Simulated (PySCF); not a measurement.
## Vertical excitation energies

Compound: C₇H₇F.
Numbering: `[CH:1]#[C:2][C@@H:3]1[C:4]([F:5])=[CH:6][C@H:7]1[CH3:8]` (hydrogens: H9 on C1; H10 on C3; H11 on C6; H12 on C7; H13, H14, H15 on C8)

Structure used (GFN2-xTB), in Å, numbered top down from 1:
```
atom  x, y, z in Å
C1     2.745   -0.921   -1.038
C2     1.709   -0.352   -0.849
C3     0.468    0.332   -0.586
C4     0.516    1.436    0.440
F5     1.190    2.588    0.409
C6    -0.301    0.867    1.312
C7    -0.496   -0.359    0.443
C8    -1.910   -0.613   -0.047
H9     3.649   -1.419   -1.221
H10   -0.017    0.610   -1.525
H11   -0.704    1.141    2.267
H12   -0.065   -1.268    0.868
H13   -2.338    0.294   -0.467
H14   -2.536   -0.938    0.781
H15   -1.914   -1.391   -0.808
```

Computed with TDDFT wB97X-D/def2-SVPD, vertical, gas phase, core orbitals frozen in the response (PySCF).

| state | E (eV) | E (hartree) | f | \|μ\| (D) | main configurations (H = HOMO, L = LUMO) |
| --- | --- | --- | --- | --- | --- |
| S1 | 6.61 | 0.2431 | 0.0003 | 0.11 | H-1→L+2 (15%), H-1→L+1 (13%), H-2→L+2 (10%) |
| S2 | 6.79 | 0.2495 | 0.024 | 0.96 | H→L (23%), H-1→L+3 (14%) |
| S3 | 6.85 | 0.2518 | 0.0029 | 0.33 | H-2→L+3 (22%), H-1→L (8%) |
| S4 | 7.26 | 0.2666 | 0.149 | 2.32 | H→L (66%), H-2→L (9%) |
| S5 | 7.50 | 0.2756 | 0.045 | 1.25 | H→L+1 (62%), H→L+3 (11%) |
| S6 | 7.61 | 0.2796 | 0.024 | 0.92 | H-2→L (32%), H-1→L (28%), H→L+2 (10%) |
| S7 | 7.63 | 0.2804 | 0.038 | 1.14 | H-1→L (32%), H-2→L (27%) |
| S8 | 7.77 | 0.2857 | 0.012 | 0.65 | H→L+2 (49%), H→L+1 (9%) |

Triplets, Tamm–Dancoff:

```json
{"state": "T1", "E (eV)": "4.63", "λ (nm)": "267.8", "main configurations (H = HOMO, L = LUMO)": "H→L (62%), H→L+1 (14%)"}
{"state": "T2", "E (eV)": "5.53", "λ (nm)": "224.3", "main configurations (H = HOMO, L = LUMO)": "H-1→L+3 (16%), H-2→L+5 (11%), H-2→L+2 (10%)"}
{"state": "T3", "E (eV)": "6.08", "λ (nm)": "203.8", "main configurations (H = HOMO, L = LUMO)": "H-1→L+2 (17%), H-2→L+5 (14%), H-1→L+1 (12%)"}
```

The lowest singlet lies at 6.61 eV (187 nm, vacuum ultraviolet) and is dark (f under 0.0005); its leading configuration is HOMO-1→LUMO+2 (15%). The strongest level in the table is S4 at 7.26 eV (171 nm, f = 0.149). Löwdin shares by element: HOMO carbon 63% or more, fluorine 10% (atoms not listed hold the other 27%); LUMO carbon 52% or more, hydrogen 7% or more (atoms not listed hold the other 41%). Of the 8 states listed, 6 reach f = 0.01 and 1 stays under 0.0005. The listed states span 1.16 eV, and the widest gap between neighbours is 0.40 eV (S3 to S4). Weighted by f, the mean energy of these states is 7.35 eV. Singlets were solved by full linear response, triplets in the Tamm–Dancoff approximation.

The run took 96 s (grids of density and orbitals included) on one thread of an Arm Neoverse N1, no GPU, shared host with 64 logical CPUs at a one-minute load of 60, and the process peaked at 0.92 GiB of memory.
